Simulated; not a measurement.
Es XCIV, configuration [He] 2s2 2p2 (the NIST ground configuration).

Calculated with a radial shooting solver on a logarithmic mesh with Libxc functionals: non-relativistic Kohn-Sham, LDA (Slater exchange, Perdew-Wang correlation), spin-unpolarised, spherical densities, point nucleus; relativity is left out, which matters for an element this heavy.

Energy parts (Ry):
part                       energy
total                 -28738.8544
kinetic                28737.4106
electron-nucleus      -58133.9548
Hartree                  850.0647
exchange-correlation    -192.3748

Orbitals (lengths in bohr, moments of r in powers of bohr):
\begin{tabular}{lrrr}
orbital & occ. & eigenvalue (Ry) & <r> \\ \hline
1s & 2 & -9454.818 & 0.01524 \\
2s & 2 & -2271.841 & 0.06194 \\
2p & 2 & -2249.557 & 0.05195 \\
3s & 0 & -991.4672 & 0.1410 \\
3p & 0 & -983.9375 & 0.1314 \\
\end{tabular}

The highest occupied level is 2p at -30607 eV. The density falls to 0.001 e/bohr^3 at r = 0.24 bohr. Summed over all electrons, <r^2> = 0.01607 bohr^2, which gives a Langevin (diamagnetic) susceptibility term of -0.0127 x 10^-6 cm^3/mol. Virial ratio -V/T = 2.00005. The electron density at the nucleus is 6.852e+05 e/bohr^3.

Timing: the run behind this took 0.03 s of wall time on one thread (processor not recorded).
